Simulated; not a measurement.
The same ligand exchange along the group B, Al, Ga.

Program: an electronic-structure code. Geometries: PBE0-D4/def2-TZVP. ΔE: electronic, gas phase. CCSD(T)/CBS is the MP2 limit (def2-TZVPP, def2-QZVPP) plus CCSD(T) − MP2 in def2-TZVPP, frozen cores. This one scheme is used for every species. DFT in def2-TZVPP. For Ga outer-core shells are correlated without core-valence functions, which leaves a few kJ/mol of doubt a bond. Scalar relativity is left out up to krypton. Each species was taken in one conformer, which may not be the lowest.

```json
{"reaction": "`N=CBO` + NH₃ → `N=CBN` + H₂O", "CCSD(T)/def2-SVP (eV)": "0.29", "r2SCAN-D4 (eV)": "0.16", "PBE0-D4 (eV)": "0.13", "CCSD(T)/CBS(def2) (eV)": "0.14"}
{"reaction": "`N=[CH][AlH][OH]` + NH₃ → `N=[CH][AlH][NH2]` + H₂O", "CCSD(T)/def2-SVP (eV)": "0.44", "r2SCAN-D4 (eV)": "0.48", "PBE0-D4 (eV)": "0.44", "CCSD(T)/CBS(def2) (eV)": "0.43"}
{"reaction": "`N=[CH][GaH][OH]` + NH₃ → `N=[CH][GaH][NH2]` + H₂O", "CCSD(T)/def2-SVP (eV)": "0.12", "r2SCAN-D4 (eV)": "0.17", "PBE0-D4 (eV)": "0.12", "CCSD(T)/CBS(def2) (eV)": "0.08"}
```

Largest T1 diagnostic: 0.015, for `N=[CH][GaH][OH]`.

Wall times of runs on species here: PBE0-D4/def2-TZVP vibrational analysis (8 runs), 0.8 s to 2.2 min each. They ran on 2 threads of various AMD EPYC and Arm Neoverse processors (where recorded), plus one NVIDIA H100 GPU for one of the runs. Some shared hosts and GPUs; development build.
